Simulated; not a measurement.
Values are calculated unless marked as measured or tabulated.
Question: The seaborgium ion Sg3+, 103 electrons, occupied as [Rn] 5f14 6d3 (the NIST ground configuration). Level of theory: Dirac Kohn-Sham, B86b exchange with PBE correlation, spin-unpolarised, spherical densities, finite nucleus; open shells are shared between the two j in proportion to 2j + 1; Fermi nuclear charge, rms radius 5.97 fm (estimated from 0.836 A^(1/3) + 0.57 fm) (a radial shooting solver on a logarithmic mesh with Libxc functionals). Some entries of the table are withheld. Estimate them.

| orbital | occ. | eigenvalue (Ry) | <r> (bohr) |
|---|---|---|---|
| 1s1/2 | 2 | -12138.73 | 0.01088 |
| 2s1/2 | 2 | -2403.513 | 0.04470 |
| 2p1/2 | 2 | -2335.088 | 0.03523 |
| 2p3/2 | 4 | -1749.166 | 0.04757 |
| 3s1/2 | 2 | -634.7868 | 0.1176 |
| 3p1/2 | 2 | -602.0425 | 0.1093 |
| 3p3/2 | 4 | -462.1808 | 0.1313 |
| 3d3/2 | 4 | -410.8536 | 0.1122 |
| 3d5/2 | 6 | -385.3586 | 0.1184 |
| 4s1/2 | 2 | -176.5287 | 0.2528 |
| 4p1/2 | 2 | -160.8574 | 0.2488 |
| 4p3/2 | 4 | -121.9167 | 0.2897 |
| 4d3/2 | 4 | -97.38307 | 0.2820 |
| 4d5/2 | 6 | -90.74544 | 0.2933 |
| 4f5/2 | 6 | -58.44966 | (1) |
| 4f7/2 | 8 | -56.54514 | (2) |
| 5s1/2 | 2 | -44.30331 | 0.5067 |
| 5p1/2 | 2 | -37.55384 | (3) |
| 5p3/2 | 4 | -26.94684 | (4) |
| 5d3/2 | 4 | -17.09572 | 0.6469 |
| 5d5/2 | 6 | -15.55413 | 0.6739 |
| 6s1/2 | 2 | -8.64774 | 1.083 |
| 6p1/2 | 2 | (5) | 1.179 |
| 6p3/2 | 4 | (6) | 1.426 |
| 5f5/2 | 6 | -4.35034 | 0.8506 |
| 5f7/2 | 8 | -4.07772 | 0.8740 |
| 6d3/2 | 1.2 | -2.22143 | 1.922 |
| 7s1/2 | 0 | -2.18919 | (7) |
| 6d5/2 | 1.8 | -2.08274 | 2.027 |
| 7p1/2 | 0 | -1.69087 | 2.948 |
| 7p3/2 | 0 | -1.41482 | 3.439 |

Answer: 
(1) 4f5/2 <r> (bohr): 0.2738
(2) 4f7/2 <r> (bohr): 0.2791
(3) 5p1/2 <r> (bohr): 0.5181
(4) 5p3/2 <r> (bohr): 0.6018
(5) 6p1/2 eigenvalue (Ry): -6.45614
(6) 6p3/2 eigenvalue (Ry): -4.59261
(7) 7s1/2 <r> (bohr): 2.562

Cost: the run behind this needed 0.2 s of wall time on one thread (processor not recorded).
